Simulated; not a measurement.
Nudged elastic band run: FH₆NO₃Si

Input file:

```yaml
crystal:
  periodic: [false, false, false]
  atoms:
    - { symbol: Si, position_ang: [0.276753, 0.87921, -0.021656] }
    - { symbol: F, position_ang: [1.317405, -0.325213, 0.358252] }
    - { symbol: O, position_ang: [0.411959, 2.099119, 1.140259] }
    - { symbol: O, position_ang: [0.582036, 1.586879, -1.521974] }
    - { symbol: O, position_ang: [-1.243014, 0.119097, -0.094321] }
    - { symbol: H, position_ang: [0.617946, -1.901181, 0.043958] }
    - { symbol: "N", position_ang: [-0.25293, -2.4622, -0.201828] }
    - { symbol: H, position_ang: [0.283943, 1.6456, 2.037511] }
    - { symbol: H, position_ang: [1.113079, 2.423998, -1.312589] }
    - { symbol: H, position_ang: [-1.676962, 0.481624, -0.933474] }
    - { symbol: H, position_ang: [-0.482962, -2.894144, 0.735189] }
    - { symbol: H, position_ang: [-0.947155, -1.652792, -0.229428] }
magnetization:
  spin_polarized: true
basis:
  gaussian: { orbitals: STO-3G }
hamiltonian:
  xc: pbe0
neb:
  order_check: false
  images: 5
  f_tol: 0.03
  max_iterations: 50
  final_atoms:
    - { symbol: Si, position_ang: [-0.38554102, 0.51672631, 0.10433377] }
    - { symbol: F, position_ang: [1.96702182, -0.84425688, -1.1425512] }
    - { symbol: O, position_ang: [-0.64325104, 1.17661115, 1.64666691] }
    - { symbol: O, position_ang: [0.90416648, 1.21695801, -0.65918987] }
    - { symbol: O, position_ang: [-1.88994962, 0.41669835, -0.67214842] }
    - { symbol: H, position_ang: [1.19041604, -1.26187087, -0.56479279] }
    - { symbol: "N", position_ang: [0.00414802, -1.2625523, 0.21646835] }
    - { symbol: H, position_ang: [0.18412888, 1.74150473, 1.80574076] }
    - { symbol: H, position_ang: [1.50066399, 0.367763, -0.97918461] }
    - { symbol: H, position_ang: [-2.199222, 1.37501865, -0.78288771] }
    - { symbol: H, position_ang: [0.13690146, -1.59388713, 1.19791991] }
    - { symbol: H, position_ang: [-0.769385, -1.84871602, -0.17047611] }
  initial_path:
    images:
      - { positions_ang: [[0.276753, 0.87921, -0.021656], [1.317405, -0.325213, 0.358252], [0.411959, 2.099119, 1.140259], [0.582036, 1.586879, -1.521974], [-1.243014, 0.119097, -0.094321], [0.617946, -1.901181, 0.043958], [-0.25293, -2.4622, -0.201828], [0.283943, 1.6456, 2.037511], [1.113079, 2.423998, -1.312589], [-1.676962, 0.481624, -0.933474], [-0.482962, -2.894144, 0.735189], [-0.947155, -1.652792, -0.229428]] }
      - { positions_ang: [[0.11883833, 0.76116896, -0.01364944], [1.43801775, -0.25628894, 0.34187344], [0.23892395, 1.79271467, 1.25206511], [0.51246118, 1.46263958, -1.46471267], [-1.43067432, 0.25601189, -0.14416879], [0.80326071, -1.67164403, 0.11133765], [-0.1985998, -2.17207073, -0.11917323], [0.43224318, 1.49470252, 2.00318136], [1.1818358, 2.03708005, -1.36377147], [-1.83727097, 0.67781146, -0.93715276], [-0.52032903, -2.59776261, 0.76006721], [-0.73860879, -1.7843658, -0.42599741]] }
      - { positions_ang: [[-0.03907633, 0.64312792, -0.00564288], [1.55863051, -0.18736489, 0.32549489], [0.0658889, 1.48631034, 1.36387123], [0.44288636, 1.33840016, -1.40745133], [-1.61833464, 0.39292677, -0.19401659], [0.98857542, -1.44210706, 0.1787173], [-0.14426961, -1.88194147, -0.03651846], [0.58054336, 1.34380503, 1.96885172], [1.25059261, 1.6501621, -1.41495395], [-1.99757993, 0.87399891, -0.94083152], [-0.55769607, -2.30138122, 0.78494541], [-0.53006258, -1.9159396, -0.62256682]] }
      - { positions_ang: [[-0.196991, 0.52508688, 0.00236368], [1.67924326, -0.11844083, 0.30911633], [-0.10714614, 1.179906, 1.47567734], [0.37331154, 1.21416074, -1.35019], [-1.80599496, 0.52984166, -0.24386438], [1.17389013, -1.21257009, 0.24609695], [-0.08993941, -1.5918122, 0.04613631], [0.72884353, 1.19290755, 1.93452208], [1.31934941, 1.26324416, -1.46613642], [-2.1578889, 1.07018637, -0.94451028], [-0.5950631, -2.00499983, 0.80982362], [-0.32151637, -2.0475134, -0.81913623]] }
      - { positions_ang: [[-0.25984101, 0.52230003, 0.03635371], [1.77516945, -0.36037952, -0.17477285], [-0.28584778, 1.17880772, 1.53267386], [0.55026319, 1.21509316, -1.11985662], [-1.83397985, 0.49212722, -0.38662573], [1.17939877, -1.22900368, -0.02419963], [-0.05857694, -1.4820589, 0.10291366], [0.54727198, 1.37577327, 1.89159497], [1.37978761, 0.96475044, -1.30381915], [-2.1716666, 1.17179713, -0.89063609], [-0.35107491, -1.86796226, 0.93918905], [-0.47080591, -1.98124761, -0.60291619]] }
      - { positions_ang: [[-0.32269101, 0.51951317, 0.07034374], [1.87109563, -0.6023182, -0.65866203], [-0.46454941, 1.17770944, 1.58967039], [0.72721483, 1.21602559, -0.88952325], [-1.86196474, 0.45441278, -0.52938707], [1.1849074, -1.24543727, -0.29449621], [-0.02721446, -1.3723056, 0.15969101], [0.36570043, 1.558639, 1.84866786], [1.4402258, 0.66625672, -1.14150188], [-2.1854443, 1.27340789, -0.8367619], [-0.10708672, -1.7309247, 1.06855448], [-0.62009546, -1.91498181, -0.38669615]] }
      - { positions_ang: [[-0.38554102, 0.51672631, 0.10433377], [1.96702182, -0.84425688, -1.1425512], [-0.64325104, 1.17661115, 1.64666691], [0.90416648, 1.21695801, -0.65918987], [-1.88994962, 0.41669835, -0.67214842], [1.19041604, -1.26187087, -0.56479279], [0.00414802, -1.2625523, 0.21646835], [0.18412888, 1.74150473, 1.80574076], [1.50066399, 0.367763, -0.97918461], [-2.199222, 1.37501865, -0.78288771], [0.13690146, -1.59388713, 1.19791991], [-0.769385, -1.84871602, -0.17047611]] }
```

Launched with:

```bash
$ dft run input.yaml --threads 1 --pin off --max-ram 2048MiB --backend cpu --events-out ev --progress --plain --runs-dir out
```

Output, in part (warnings, iteration lines):

```
NEB end point (image 0): max|allowed force component| = 1.283e-2 eV/Å (the criterion of neb.relax_end_points is 1.000e-2)
NEB end point (image 6): max|allowed force component| = 1.433e-2 eV/Å (the criterion of neb.relax_end_points is 1.000e-2)
NEB iter   1: max|band force component| = 4.239e1 eV/Å  barrier→ = 10.0957 eV  barrier← = 10.5669 eV  Δτ_max = 0.1919 Å  (167 SCF iters)
NEB iter   2: max|band force component| = 3.724e0 eV/Å  barrier→ = 1.6164 eV  barrier← = 2.0876 eV  Δτ_max = 0.1898 Å  (142 SCF iters)
NEB iter   3: max|band force component| = 2.141e0 eV/Å  barrier→ = 1.0003 eV  barrier← = 1.4715 eV  Δτ_max = 0.2000 Å  (136 SCF iters)
NEB iter   4: max|band force component| = 2.293e0 eV/Å  barrier→ = 0.8619 eV  barrier← = 1.3331 eV  Δτ_max = 0.0998 Å  (135 SCF iters)
NEB iter   5: max|band force component| = 9.236e-1 eV/Å  barrier→ = 0.5672 eV  barrier← = 1.0383 eV  Δτ_max = 0.2000 Å  (130 SCF iters)
NEB iter   6: max|band force component| = 7.350e-1 eV/Å  barrier→ = 0.4510 eV  barrier← = 0.9222 eV  Δτ_max = 0.2000 Å  (126 SCF iters)
NEB iter   7: max|band force component| = 4.533e-1 eV/Å  barrier→ = 0.3158 eV  barrier← = 0.7869 eV  CI = image 2  Δτ_max = 0.2000 Å  (130 SCF iters)
NEB iter   8: max|band force component| = 4.294e-1 eV/Å  barrier→ = 0.2794 eV  barrier← = 0.7506 eV  CI = image 2  Δτ_max = 0.2000 Å  (128 SCF iters)
NEB iter   9: max|band force component| = 5.562e-1 eV/Å  barrier→ = 0.2409 eV  barrier← = 0.7121 eV  CI = image 2  Δτ_max = 0.1002 Å  (130 SCF iters)
NEB iter  10: max|band force component| = 6.303e-1 eV/Å  barrier→ = 0.1984 eV  barrier← = 0.6696 eV  CI = image 2  Δτ_max = 0.1984 Å  (127 SCF iters)
NEB iter  11: max|band force component| = 3.511e-1 eV/Å  barrier→ = 0.1409 eV  barrier← = 0.6120 eV  CI = image 2  Δτ_max = 0.1997 Å  (131 SCF iters)
NEB iter  12: max|band force component| = 7.496e-1 eV/Å  barrier→ = 0.1899 eV  barrier← = 0.6611 eV  CI = image 2  Δτ_max = 0.1001 Å  (128 SCF iters)
NEB iter  13: max|band force component| = 8.096e-1 eV/Å  barrier→ = 0.1648 eV  barrier← = 0.6360 eV  CI = image 2  Δτ_max = 0.0501 Å  (124 SCF iters)
NEB iter  14: max|band force component| = 4.834e-1 eV/Å  barrier→ = 0.1518 eV  barrier← = 0.6230 eV  CI = image 2  Δτ_max = 0.1006 Å  (123 SCF iters)
NEB iter  15: max|band force component| = 4.752e-1 eV/Å  barrier→ = 0.1266 eV  barrier← = 0.5978 eV  CI = image 2  Δτ_max = 0.1005 Å  (126 SCF iters)
NEB iter  16: max|band force component| = 3.479e-1 eV/Å  barrier→ = 0.0973 eV  barrier← = 0.5685 eV  CI = image 2  Δτ_max = 0.2000 Å  (127 SCF iters)
NEB iter  17: max|band force component| = 2.554e-1 eV/Å  barrier→ = 0.0747 eV  barrier← = 0.5459 eV  CI = image 2  Δτ_max = 0.1805 Å  (131 SCF iters)
NEB iter  18: max|band force component| = 4.522e-1 eV/Å  barrier→ = 0.1048 eV  barrier← = 0.5760 eV  CI = image 2  Δτ_max = 0.0704 Å  (126 SCF iters)
NEB iter  19: max|band force component| = 1.355e-1 eV/Å  barrier→ = 0.0742 eV  barrier← = 0.5453 eV  CI = image 2  Δτ_max = 0.0914 Å  (128 SCF iters)
NEB iter  20: max|band force component| = 2.648e-1 eV/Å  barrier→ = 0.0795 eV  barrier← = 0.5507 eV  CI = image 4  Δτ_max = 0.0459 Å  (127 SCF iters)
NEB iter  21: max|band force component| = 1.428e-1 eV/Å  barrier→ = 0.0777 eV  barrier← = 0.5489 eV  CI = image 4  Δτ_max = 0.0915 Å  (129 SCF iters)
NEB iter  22: max|band force component| = 1.391e-1 eV/Å  barrier→ = 0.0778 eV  barrier← = 0.5490 eV  CI = image 4  Δτ_max = 0.0910 Å  (127 SCF iters)
NEB iter  23: max|band force component| = 1.882e-1 eV/Å  barrier→ = 0.0772 eV  barrier← = 0.5483 eV  CI = image 4  Δτ_max = 0.0462 Å  (120 SCF iters)
NEB iter  24: max|band force component| = 1.799e-1 eV/Å  barrier→ = 0.0771 eV  barrier← = 0.5483 eV  CI = image 4  Δτ_max = 0.0460 Å  (119 SCF iters)
NEB iter  25: max|band force component| = 1.534e-1 eV/Å  barrier→ = 0.0771 eV  barrier← = 0.5483 eV  CI = image 4  Δτ_max = 0.0460 Å  (120 SCF iters)
NEB iter  26: max|band force component| = 1.692e-1 eV/Å  barrier→ = 0.0771 eV  barrier← = 0.5483 eV  CI = image 4  Δτ_max = 0.0229 Å  (119 SCF iters)
NEB iter  27: max|band force component| = 1.596e-1 eV/Å  barrier→ = 0.0771 eV  barrier← = 0.5483 eV  CI = image 4  Δτ_max = 0.0458 Å  (114 SCF iters)
NEB iter  28: max|band force component| = 1.453e-1 eV/Å  barrier→ = 0.0771 eV  barrier← = 0.5483 eV  CI = image 4  Δτ_max = 0.0457 Å  (119 SCF iters)
NEB iter  29: max|band force component| = 1.356e-1 eV/Å  barrier→ = 0.0775 eV  barrier← = 0.5486 eV  CI = image 4  Δτ_max = 0.0458 Å  (131 SCF iters)
NEB iter  30: max|band force component| = 1.255e-1 eV/Å  barrier→ = 0.0767 eV  barrier← = 0.5479 eV  CI = image 4  Δτ_max = 0.0458 Å  (125 SCF iters)
NEB iter  31: max|band force component| = 1.220e-1 eV/Å  barrier→ = 0.0768 eV  barrier← = 0.5480 eV  CI = image 4  Δτ_max = 0.0457 Å  (131 SCF iters)
NEB iter  32: max|band force component| = 1.179e-1 eV/Å  barrier→ = 0.0772 eV  barrier← = 0.5484 eV  CI = image 4  Δτ_max = 0.0458 Å  (126 SCF iters)
NEB iter  33: max|band force component| = 1.066e-1 eV/Å  barrier→ = 0.0772 eV  barrier← = 0.5484 eV  CI = image 4  Δτ_max = 0.0459 Å  (127 SCF iters)
NEB iter  34: max|band force component| = 9.393e-2 eV/Å  barrier→ = 0.0771 eV  barrier← = 0.5483 eV  CI = image 4  Δτ_max = 0.0460 Å  (115 SCF iters)
NEB iter  35: max|band force component| = 8.093e-2 eV/Å  barrier→ = 0.0771 eV  barrier← = 0.5483 eV  CI = image 4  Δτ_max = 0.0915 Å  (115 SCF iters)
NEB iter  36: max|band force component| = 8.394e-2 eV/Å  barrier→ = 0.0771 eV  barrier← = 0.5483 eV  CI = image 4  Δτ_max = 0.0457 Å  (117 SCF iters)
NEB iter  37: max|band force component| = 5.956e-2 eV/Å  barrier→ = 0.0771 eV  barrier← = 0.5483 eV  CI = image 4  Δτ_max = 0.0458 Å  (112 SCF iters)
NEB iter  38: max|band force component| = 6.179e-2 eV/Å  barrier→ = 0.0771 eV  barrier← = 0.5483 eV  CI = image 4  Δτ_max = 0.0229 Å  (111 SCF iters)
NEB iter  39: max|band force component| = 3.090e-2 eV/Å  barrier→ = 0.0771 eV  barrier← = 0.5483 eV  CI = image 4  Δτ_max = 0.0458 Å  (115 SCF iters)
NEB iter  40: max|band force component| = 5.297e-2 eV/Å  barrier→ = 0.0771 eV  barrier← = 0.5483 eV  CI = image 4  Δτ_max = 0.0229 Å  (108 SCF iters)
NEB iter  41: max|band force component| = 3.232e-2 eV/Å  barrier→ = 0.0771 eV  barrier← = 0.5483 eV  CI = image 4  Δτ_max = 0.0229 Å  (112 SCF iters)
NEB iter  42: max|band force component| = 4.419e-2 eV/Å  barrier→ = 0.0771 eV  barrier← = 0.5483 eV  CI = image 4  Δτ_max = 0.0114 Å  (113 SCF iters)
NEB iter  43: max|band force component| = 3.002e-2 eV/Å  barrier→ = 0.0771 eV  barrier← = 0.5483 eV  CI = image 4  Δτ_max = 0.0229 Å  (102 SCF iters)
NEB iter  44: max|band force component| = 6.147e-2 eV/Å  barrier→ = 0.0771 eV  barrier← = 0.5483 eV  CI = image 4  Δτ_max = 0.0115 Å  (112 SCF iters)
NEB iter  45: max|band force component| = 7.729e-2 eV/Å  barrier→ = 0.0771 eV  barrier← = 0.5483 eV  CI = image 4  Δτ_max = 0.0115 Å  (102 SCF iters)
NEB iter  46: max|band force component| = 9.606e-2 eV/Å  barrier→ = 0.0771 eV  barrier← = 0.5483 eV  CI = image 4  Δτ_max = 0.0229 Å  (101 SCF iters)
NEB iter  47: max|band force component| = 1.424e-1 eV/Å  barrier→ = 0.0771 eV  barrier← = 0.5483 eV  CI = image 4  Δτ_max = 0.0459 Å  (109 SCF iters)
NEB iter  48: max|band force component| = 2.236e-1 eV/Å  barrier→ = 0.0771 eV  barrier← = 0.5483 eV  CI = image 4  Δτ_max = 0.0916 Å  (121 SCF iters)
NEB iter  49: max|band force component| = 3.822e-1 eV/Å  barrier→ = 0.0771 eV  barrier← = 0.5483 eV  CI = image 4  Δτ_max = 0.0918 Å  (116 SCF iters)
NEB iter  50: max|band force component| = 3.673e-1 eV/Å  barrier→ = 0.0771 eV  barrier← = 0.5483 eV  CI = image 4  Δτ_max = 0.0919 Å  (101 SCF iters)
Error: NEB band did not converge after 50 iterations: max|band force component| = 3.67e-1 eV/Å (threshold 3.0e-2); raise `neb.max_iterations` in a new run, which can start from the last band evaluated (`neb.initial_path`, with `crystal.atoms` and `neb.final_atoms` set to its first and last images), …
```

It did not converge within its limit. The band didn't meet its force threshold, so its energies are provisional: the largest band force was still 0.37 eV/Å, and over the last iterations the top stayed at 0.08 eV. Neighbouring images lie up to 2.4 Å apart, so the band is torn or far too coarse. Inner images lie below an end point, which means an intermediate or an end that isn't the lowest structure nearby. The orbitals stay closed-shell, which can raise the energy where a bond breaks towards radicals; this wasn't checked here. Limits of this set-up: minimal basis.

Final band (atoms are numbered from 1 in the order of the input):

| image | path coordinate (Å) | energy (eV) | Si1–F2 (Å) | H6–N7 (Å) | Si1–N7 (Å) |
| --- | --- | --- | --- | --- | --- |
| 0 | 0.00 | 0.000 | 1.64 | 1.06 | 3.39 |
| 1 | 2.34 | 0.045 | 1.64 | 1.07 | 3.25 |
| 2 | 4.68 | -0.254 | 1.66 | 1.08 | 2.73 |
| 3 | 7.07 | -0.039 | 1.72 | 1.10 | 2.04 |
| 4 | 9.46 | 0.077 | 1.80 | 1.16 | 1.97 |
| 5 | 11.09 | -0.244 | 2.79 | 1.43 | 1.83 |
| 6 | 12.71 | -0.471 | 2.99 | 1.42 | 1.82 |

Run time: 12 min on 1 thread of Intel(R) Xeon(R) Platinum 8488C (Sapphire Rapids), on a shared host, peak memory 0.22 GiB.
